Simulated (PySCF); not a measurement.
Field gradients from PBE0/pcSseg-1 densities (PySCF, non-relativistic) at GFN2-xTB geometries, isolated species, one conformer each; χzz is the principal value of largest magnitude, with Q(14N) = 0.02044 b, Q(17O) = −0.0256 b. GFN2-xTB bond lengths can be off by several hundredths of an ångström, more for odd bonds, and the gradients follow them. The small basis limits the accuracy of the gradients.

Question: Rank these 14N sites by the size of the quadrupole coupling, smallest first.
A. N3 (pyrrole-type nitrogen) in `[CH2:1]=[CH:2][n:3]1[n:4][n:5][c:6]2[cH:7][cH:8][cH:9][c:10]([CH3:11])[c:12]12`
B. The nitrile nitrogen of `N#Cc1cccc(O)c1F`
C. The pyrrole-type nitrogen of `C#Cc1cpcn1C1CCC1`
D. The aniline-type nitrogen of `C#Cc1cccpc1N(C)C`
E. N11 (pyridine-type nitrogen) in `[CH3:1][c:2]1[cH:3][cH:4][cH:5][c:6](-[n:7]2[cH:8][cH:9][n:10][n:11]2)[cH:12]1`
F. The imine nitrogen of `C=NC1=CCS(=O)(=O)CC1`

Answer: C (2.571 MHz), A (3.383 MHz), B (4.714 MHz), E (4.976 MHz), F (5.312 MHz), D (5.588 MHz).

These 17O couplings (χzz in MHz, η) are listed in rising order: (-10.95, 0.22); (-8.912, 0.04); (-8.112, 0.11); (-7.746, 0.49); (12.05, 0.49); (12.71, 0.71). Assign them to: O7 (ketone oxygen) in `[NH2:1][C:2](=[O:3])[C@@H:4]1[CH2:5][C:6](=[O:7])[CH2:8][CH2:9][S:10]1`; the carbonyl oxygen of `CN[Si@@H]1C(=O)[SiH2][C@@H]1[SiH3]`; the silanol oxygen of `C=NC[SiH2][Si@H](O)C#N`; the furan-type oxygen of `Clc1pcoc1-c1ccccc1`; the ring oxygen of `C#CC(=C)c1conc1F`; the sulfonyl oxygen of `C=NC1=CCS(=O)(=O)CC1`.

-10.95 MHz, η 0.22: the ring oxygen of `C#CC(=C)c1conc1F`; -8.912 MHz, η 0.04: the furan-type oxygen of `Clc1pcoc1-c1ccccc1`; -8.112 MHz, η 0.11: the sulfonyl oxygen of `C=NC1=CCS(=O)(=O)CC1`; -7.746 MHz, η 0.49: the silanol oxygen of `C=NC[SiH2][Si@H](O)C#N`; 12.05 MHz, η 0.49: O7 (ketone oxygen) in `[NH2:1][C:2](=[O:3])[C@@H:4]1[CH2:5][C:6](=[O:7])[CH2:8][CH2:9][S:10]1`; 12.71 MHz, η 0.71: the carbonyl oxygen of `CN[Si@@H]1C(=O)[SiH2][C@@H]1[SiH3]`.

All sites together:

```tsv
nucleus	site	Vzz (au)	η	χzz (MHz)
14N	the imine nitrogen of C=NC1=CCS(=O)(=O)CC1	-1.106	0.40	-5.312
14N	the nitrile nitrogen of N#Cc1cccc(O)c1F	-0.981	0.10	-4.714
14N	the aniline-type nitrogen of C#Cc1cccpc1N(C)C	-1.163	0.04	-5.588
14N	N3 (pyrrole-type nitrogen) in [CH2:1]=[CH:2][n:3]1[n:4][n:5][c:6]2[cH:7][cH:8][cH:9][c:10]([CH3:11])[c:12]12	-0.704	0.34	-3.383
14N	the pyrrole-type nitrogen of C#Cc1cpcn1C1CCC1	-0.535	0.11	-2.571
14N	N11 (pyridine-type nitrogen) in [CH3:1][c:2]1[cH:3][cH:4][cH:5][c:6](-[n:7]2[cH:8][cH:9][n:10][n:11]2)[cH:12]1	-1.036	0.69	-4.976
17O	O7 (ketone oxygen) in [NH2:1][C:2](=[O:3])[C@@H:4]1[CH2:5][C:6](=[O:7])[CH2:8][CH2:9][S:10]1	-2.004	0.49	12.05
17O	the carbonyl oxygen of CN[Si@@H]1C(=O)[SiH2][C@@H]1[SiH3]	-2.112	0.71	12.71
17O	the silanol oxygen of C=NC[SiH2][Si@H](O)C#N	1.288	0.49	-7.746
17O	the furan-type oxygen of Clc1pcoc1-c1ccccc1	1.482	0.04	-8.912
17O	the ring oxygen of C#CC(=C)c1conc1F	1.821	0.22	-10.95
17O	the sulfonyl oxygen of C=NC1=CCS(=O)(=O)CC1	1.349	0.11	-8.112
```

Timing: 11 timed runs behind this (PBE0/pcSseg-1 NMR shielding; inputs of 14 to 21 atoms) took 23 s to 3.8 min of wall time each (median 2.1 min), on one thread of various AMD EPYC, Arm Neoverse and Intel Xeon processors (where recorded). Some hosts were shared with other jobs, which can slow a run.
